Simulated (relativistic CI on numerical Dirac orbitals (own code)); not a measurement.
# Sensitivity of the levels of Rn VIII to α and to the nuclear radius

Method of calculation: Dirac-Coulomb-Breit CI, KLI orbitals optimised for each configuration, derivatives by finite differences, unscaled Slater integrals, QED left out (own radial code, finite nucleus).

Configuration list (outside the closed core [Xe] 4f14): 5d10 6s, 5d10 6p, 5d10 6d, 5d9 6s2, 5d10 6f, 5d10 5f, 5d9 6s 5f, 5d8 6s 6p2. Levels of other configurations are missing.

With x = (α/α₀)² − 1 an excitation energy changes as ω = ω₀ + qx; K = 2q/ω₀ is the relative enhancement. Terms are leading LS components, so labels can repeat. The field-shift factor is F = δν/δ⟨r²⟩ for the transition from the lowest level.

Lowest level 5d10 6s 2S_1/2.

| Level | ω₀ (cm⁻¹) | q (cm⁻¹) | K | F (GHz/fm²) |
| --- | --- | --- | --- | --- |
| 5d10 6p 2P°_1/2 | 116946 | 28340 | 0.485 | -270 |
| 5d10 6p 2P°_3/2 | 168636 | 99730 | 1.18 | -293 |
| 5d9 6s2 2D_5/2 | 274960 | -151300 | -1.1 | 341 |
| 5d10 5f 2F°_5/2 | 299769 | 121400 | 0.81 | -294 |
| 5d10 5f 2F°_7/2 | 300978 | 121900 | 0.81 | -293 |
| 5d9 6s2 2D_3/2 | 310743 | -111200 | -0.716 | 330 |
| 5d10 6d 2D_3/2 | 333306 | 99220 | 0.595 | -276 |
| 5d10 6d 2D_5/2 | 340144 | 112300 | 0.66 | -292 |
| 5d10 6f 2F°_5/2 | 506683 | 112800 | 0.445 | -291 |
| 5d10 6f 2F°_7/2 | 507726 | 113600 | 0.447 | -291 |
| 5d9 6s 5f 4P°_1/2 | 542033 | -25600 | -0.0945 | 42.9 |
| 5d9 6s 5f 4P°_3/2 | 546135 | -23820 | -0.0872 | 43.1 |
| 5d9 6s 5f 4P°_5/2 | 553003 | -21950 | -0.0794 | 43.4 |

At this charge configurations can still be misplaced by up to about 7 % of their energy. Levels and lines within the n = 5 or 6 shells can be off by up to 10 % or somewhat more, and those that change n by about 2 %, since core polarisation is missing. Levels that differ in their count of f electrons can be misplaced by several ten thousand cm⁻¹, since the correlation energy of f electrons is missing or only estimated; rates across such gaps can be off by orders of magnitude.
